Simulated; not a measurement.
## The dipole moment down a group: O to Te

Gas-phase molecules, one atom swapped for its congeners: C2H6OZn `C[O][Zn][CH3]`; C2H6SZn `C[S][Zn][CH3]`; C2H6SeZn `[CH3][Zn][Se]C`; C2H6TeZn `[CH3][Zn][Te]C`. All are singlets with charge 0.

Shapes, held fixed at every level: PBE0-D4/def2-TZVP. Programs: an electronic-structure code. Values in D.

```json
{"level": "PBE-D4/def2-TZVPP", "C2H6OZn": "1.50", "C2H6SZn": "1.67", "C2H6SeZn": "1.60", "C2H6TeZn": "1.37"}
{"level": "r2SCAN-D4/def2-TZVPP", "C2H6OZn": "1.54", "C2H6SZn": "1.75", "C2H6SeZn": "1.71", "C2H6TeZn": "1.47"}
{"level": "B3LYP-D4/def2-TZVPP", "C2H6OZn": "1.58", "C2H6SZn": "1.69", "C2H6SeZn": "1.63", "C2H6TeZn": "1.38"}
{"level": "wB97M-V/def2-TZVPP", "C2H6OZn": "1.55", "C2H6SZn": "1.69", "C2H6SeZn": "1.67", "C2H6TeZn": "1.45"}
```

At wB97M-V/def2-TZVPP the dipole moment isn't monotonic: it is largest for S and smallest for Te (1.69 and 1.45 D). Every level shows the same order. The two largest values are nearly level. For atoms past krypton def2 sets carry core potentials with scalar relativity. Relativity is left out for Se, Zn.

Cost: 16 timed runs behind this (inputs of 10 atoms) took 1.8 to 27 s of wall time each (median 4.8 s), on 2 to 4 threads of various AMD EPYC, Arm Neoverse and Intel Xeon processors. The hosts were shared, and the program was a development build.
